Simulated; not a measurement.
`B/C=N\BF` + `CBC` → `BB(C)C` + `C=NBF` at 298.15 K and 1 bar (formal exchange of groups at a B–C bond).

Isolated molecules relaxed with PBE0-D4/def2-TZVP; ΔE leaves out vibrations. CBS: MP2 limit from def2 TZ/QZ plus the TZ coupled-cluster correction, frozen cores. Each species was taken in one conformer, which may not be the lowest. Close contacts that the SMILES don't draw, and that count in the energies: N···B 1.97 Å in `B/C=N\BF`.

```tsv
species	CCSD(T)/CBS energy (Eh)	H − E (kJ/mol)	S (J/(mol·K))
`B/C=N\BF`	-244.56637	168.7	319.8
`CBC`	-105.11307	238.0	286.3
`BB(C)C`	-130.47941	273.0	320.8
`C=NBF`	-219.19469	135.9	292.0
```

H − E and S are ideal-gas, rigid-rotor, harmonic terms from PBE0-D4/def2-TZVP, for one conformer and one mirror image of each species. 1 Eh = 2625.50 kJ/mol, R = 8.31446 J/(mol·K).

By hand: ΔE, ΔH, ΔS and ΔG.

ΔE = (-130.47941) + (-219.19469) − (-244.56637) − (-105.11307) = 0.00534 Eh = 14.0 kJ/mol. Δ(H − E) = 273.0 + 135.9 − 168.7 − 238.0 = 2.2, so ΔH = 16.2 kJ/mol. ΔS = 320.8 + 292.0 − 319.8 − 286.3 = 6.7 J/(mol·K). ΔG = 16.2 − 298.15 × (6.7)/1000 = 14.2 kJ/mol.

By hand: the equilibrium constant, and the temperature at which ΔG would vanish if ΔH and ΔS stayed fixed.

log₁₀ K = −ΔG/(RT ln 10) = -2.5. ΔG = 0 at ΔH/ΔS = 2418 K, though so small a ΔS makes that figure unsure.

The number of gas molecules stays the same, so ΔS is small and ΔH decides. A doubt of 5 kJ/mol in ΔE shifts log₁₀ K by 0.9 here. Other conformers and mirror images would add mixing entropy, several J/(mol·K) or more a flexible species. These are equilibria of isolated gas molecules and say nothing of rates. Largest T1 diagnostic: 0.016 (customary marks: 0.02 for closed shells, 0.045 for open ones).

Wall times of runs on species here (7 to 12 atoms): PBE0-D4/def2-TZVP relaxation (4 runs), 22 to 40 s each; PBE0-D4/def2-TZVP vibrational analysis (4 runs), 64 s to 2.4 min each. They ran on 2 threads of various AMD EPYC and Arm Neoverse processors (where recorded). Some hosts were shared, so the times are rough. The program was a development build.
